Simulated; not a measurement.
Results of a calculation; reference values are marked as such.
Species: O IV. Configuration: [He] 2s2 2p1.

Code: a radial shooting solver on a logarithmic mesh with Libxc functionals. Model: non-relativistic Kohn-Sham, exchange-only B88, spin-polarised, spherical densities, point nucleus; open shells are filled with parallel spins first.

Energy parts (hartree):
part                  energy
total              -71.07099
kinetic             71.07099
electron-nucleus  -157.21993
Hartree             21.68068
exchange            -6.60273

Orbitals (lengths in bohr, moments of r in powers of bohr; <r^-3> diverges for s and p1/2; r(max) is where P^2 peaks):
1s up: occ. 1; eigenvalue (hartree) -21.54631; <r^4> 0.007534; r(max) 0.1293; <1/r> 7.628
1s down: occ. 1; eigenvalue (hartree) -21.50170; <r^4> 0.007439; r(max) 0.1292; <1/r> 7.642
2s up: occ. 1; eigenvalue (hartree) -2.93188; <r^4> 2.190; r(max) 0.8040; <1/r> 1.498
2s down: occ. 1; eigenvalue (hartree) -2.81001; <r^4> 2.344; r(max) 0.8115; <1/r> 1.472
2p up: occ. 1; eigenvalue (hartree) -2.40779; <r^4> 2.119; <r^-3> 8.573; r(max) 0.6977; <1/r> 1.413
2p down: occ. 0; eigenvalue (hartree) -2.27712; <r^4> 2.355; <r^-3> 8.297; r(max) 0.7090; <1/r> 1.389

The highest occupied level is 2p up at -65.519 eV. Spin moment in Bohr magnetons: 1. Virial ratio -V/T = 2.00000. The density falls to 0.001 e/bohr^3 at r = 2.34 bohr. The spin density at the nucleus is -0.0297 e/bohr^3 (1s -0.4727, 2s 0.4430), a Fermi contact field of -1.56 T. For comparison, the ionisation energy in NIST's Atomic Spectra Database is 77.414 eV (measured). In exact Kohn-Sham theory the highest level is minus the ionisation energy, but local and semilocal functionals leave it too shallow, through self-interaction and a potential that decays too fast; potentials with the right tail come closer. The electron density at the nucleus is 320 e/bohr^3. Summed over all electrons, <r^2> = 3.401 bohr^2, which gives a Langevin (diamagnetic) susceptibility term of -2.69 x 10^-6 cm^3/mol.

Timing: the run behind this needed 0.07 s of wall time on one thread (processor not recorded).
